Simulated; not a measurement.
Born–Oppenheimer molecular dynamics of CH₉FOSi₃ (15 atoms, charge 0, multiplicity 1). It goes on from the last frame of an earlier run, with new velocities.

Level of theory: RKS PBE0-D4/6-31G.

```json
{
  "ensemble": "NVE (velocity Verlet)",
  "time step": "1 fs",
  "steps asked": "100",
  "starting velocities drawn for": "1000 K",
  "masses": "H 10 u",
  "seed": "509062"
}
```

First frame:

```xyz
15
Properties=species:S:1:pos:R:3
F -1.949 -0.499 0.674
C -1.581 -1.045 -0.614
Si 0.352 -0.682 -0.805
Si 1.325 -1.489 1.174
O 0.353 1.021 -0.816
Si 0.038 2.561 -0.220
H -2.052 -0.389 -1.382
H -1.789 -2.054 -0.831
H 0.974 -1.315 -2.038
H 0.390 -2.659 1.475
H 1.318 -0.634 2.390
H 2.752 -1.862 0.895
H 0.375 2.815 1.253
H -1.399 2.924 -0.344
H 0.892 3.567 -1.004
```

Task: How far do the bonds stretch over the last three quarters of this one trajectory? (Pairs bonded in most of those frames.)

Result: 
| bond | mean (Å) | spread (Å) | shortest | longest |
| --- | --- | --- | --- | --- |
| F1–C2 | 1.442 | 0.029 | 1.38 | 1.50 |
| C2–Si3 | 1.934 | 0.048 | 1.87 | 2.07 |
| C2–H7 | 1.108 | 0.043 | 1.03 | 1.19 |
| C2–H8 | 1.101 | 0.049 | 1.03 | 1.20 |
| Si3–Si4 | 2.401 | 0.030 | 2.35 | 2.46 |
| Si3–O5 | 1.695 | 0.020 | 1.66 | 1.73 |
| Si3–H9 | 1.520 | 0.033 | 1.47 | 1.59 |
| Si4–H10 | 1.512 | 0.079 | 1.39 | 1.63 |
| Si4–H11 | 1.506 | 0.051 | 1.42 | 1.59 |
| Si4–H12 | 1.503 | 0.027 | 1.47 | 1.55 |
| O5–Si6 | 1.684 | 0.023 | 1.64 | 1.72 |
| Si6–H13 | 1.511 | 0.044 | 1.45 | 1.57 |
| Si6–H14 | 1.521 | 0.076 | 1.42 | 1.63 |
| Si6–H15 | 1.513 | 0.067 | 1.41 | 1.61 |

Mean temperature of the second half: 683 K. The conserved energy stayed within 0.15 meV per atom of its start (net change -0.014 meV per atom), so the integration is sound. A run of 0.1 ps of so small a system gives no equilibrium averages. Limits of this set-up: no polarisation functions.

The run took 12 min on 1 thread of Arm Neoverse V1, with other jobs on the host, peak memory 0.21 GiB.
